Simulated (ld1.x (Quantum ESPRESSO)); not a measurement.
# What the settings do to the ultrasoft potential of Nb (Z = 41)

Base potential:

ld1.x (Quantum ESPRESSO) 7.5 input, shortened:

```
&input
   title='Nb', zed=41., rel=1, dft='PBE', iswitch=3,
   config='[Kr] 4d4.5 5s0.5 5p0'
 /
 &inputp
   pseudotype=3, tm=.true., lloc=-1, rcloc=2.10,
   nlcc=.true., rcore=1.05,
   which_augfun='PSQ', rmatch_augfun_nc=.true.
 /
6
4S  1  0   2.00   0.00  1.85  2.15  0.0
5S  2  0   0.50   0.00  1.85  2.15  0.0
4P  2  1   6.00   0.00  1.75  2.35  0.0
5P  3  1   0.00   0.00  1.75  2.35  0.0
4D  3  2   4.50   0.00  1.50  2.05  0.0
4D  3  2   0.00   0.20  1.50  2.05  0.0
 &test
   configts(1)='4s2 4p6 4d4.5 5s0.5 5p0'
 /
```

Cutoffs, loose and tight: the cutoffs (Ry, on a coarse ladder) from which the occupation-weighted sum of valence levels, in a spherical-Bessel basis at the reference potential, stays within 10 and 1 mRy of its value at 400 Ry. They do not see the model core or the augmentation charge, which bear on the density cutoff. Test errors are all-electron minus pseudo excitation energies from the reference, over the configurations 4s2 4p6 4d4 5s1 5p0; 4s2 4p6 4d4 5s0 5p0; 4s2 4p6 4d3 5s0 5p0; 4s2 4p6 4d3 5s2 5p0; 4s2 4p6 4d4 5s0.5 5p0; 4s2 4p6 4d5 5s0 5p0; 4s2 4p6 4d2 5s0 5p0. A dash means not determined; rows that change the core or the reference have their own tests.

Cutoffs are not given where the Bessel-basis levels miss the radial ones by over 6 mRy, ghosts where they miss by over 20 mRy; a channel whose overlap is not positive is not tested.

On the changes marked as counting shells twice: ld1.x takes every shell without a wave as core, so the model core holds the marked electrons as well and exchange and correlation see them twice. This cancels in the reference configuration, but the file is broken for other ones, and its errors say nothing about a proper core correction.

A file whose overlap is not positive is unfit for use, and its test errors describe a broken file.

```csv
change,outcome,"cutoff, loose","cutoff, tight",bound ghosts,largest test error (meV)
base,"generated, overlap not positive",–,–,not determined (overlap not positive),test run stopped at test 1 of 7 (negative rho)
"augmentation built from norm-conserving waves at rcut, not smoothed further",failed: run_pseudo: Errors in PS-KS equation,–,–,–,–
"wave 4d channel at 0.2 Ry: rcut 1.50, rcutus 2.05 bohr becomes 4d channel at -0.02 Ry: rcut 1.50, rcutus 2.05 bohr","generated, overlap not positive",–,–,not determined (overlap not positive),test run stopped at test 1 of 7 (negative rho)
type TM; waves now 4s (bound): rc 2.15 bohr; 4p (bound): rc 2.35 bohr; 4d (bound): rc 2.05 bohr; local potential all-electron potential smoothed inside 1.60 bohr (lloc = -1) (5s counted twice),"generated, misses its reference levels by 0.77 eV",35 Ry,45 Ry,none,+1433
"waves 4s (bound): rcut 1.85, rcutus 2.54 bohr; 5s (bound): rcut 1.85, rcutus 2.54 bohr","generated, overlap not positive",–,–,not determined (overlap not positive),test run stopped at test 1 of 7 (negative rho)
local potential all-electron potential smoothed inside 2.25 bohr (lloc = -1),"generated, overlap not positive",–,–,not determined (overlap not positive),-17
```

Q: What comes out with this change to the base: local potential all-electron potential smoothed inside 2.70 bohr (lloc = -1)?

A: outcome: generated; cutoff, loose: 25 Ry; cutoff, tight: 40 Ry; bound ghosts: none; largest test error (meV): -19.

Cost: 7 timed runs behind this (1 unconverged or failed) lasted 0.9 to 2 s of wall time each (median 1.5 s), on one thread (processor not recorded).
